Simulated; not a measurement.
Problem. The mean radii <r> (bohr) of the occupied orbitals of an atom or ion are listed with their occupations. Calculated with a radial shooting solver on a logarithmic mesh with Libxc functionals: Dirac Kohn-Sham, BLYP, spin-unpolarised, spherical densities, finite nucleus; Fermi nuclear charge, rms radius of each element as measured or else 0.836 A^(1/3) + 0.57 fm.

| orbital | occ. | <r> |
|---|---|---|
| 1s1/2 | 2 | 0.01366 |
| 2s1/2 | 2 | 0.05655 |
| 2p1/2 | 2 | 0.04576 |
| 2p3/2 | 4 | 0.05599 |
| 3s1/2 | 2 | 0.1472 |
| 3p1/2 | 2 | 0.1382 |
| 3p3/2 | 4 | 0.1566 |
| 3d3/2 | 4 | 0.1351 |
| 3d5/2 | 6 | 0.1405 |
| 4s1/2 | 2 | 0.3201 |
| 4p1/2 | 2 | 0.3182 |
| 4p3/2 | 4 | 0.3547 |
| 4d3/2 | 4 | 0.3514 |
| 4d5/2 | 6 | 0.3624 |
| 4f5/2 | 6 | 0.3515 |
| 4f7/2 | 8 | 0.3569 |
| 5s1/2 | 2 | 0.6652 |
| 5p1/2 | 2 | 0.6908 |
| 5p3/2 | 4 | 0.7667 |
| 5d3/2 | 4 | 0.8491 |
| 5d5/2 | 6 | 0.8740 |
| 6s1/2 | 2 | 1.353 |
| 6p1/2 | 2 | 1.451 |
| 6p3/2 | 1 | 1.589 |

Name the element and its charge. Open shells, if any, fill j = l - 1/2 first.

Solution. Z = 92, uranium, charge +9: U9+ in [Hg] 6p3. The 1s radius gives Z: for a bare nucleus <r> = (2 gamma + 1)/(2Z) with gamma = sqrt(1 - (Z/c)^2), 0.01349 bohr for Z = 92, and screening makes it slightly larger (0.01366 here). The occupations add up to 83, and the charge is Z minus that.

Time and hardware: the run behind this took 0.16 s (wall time) on one thread (processor not recorded).
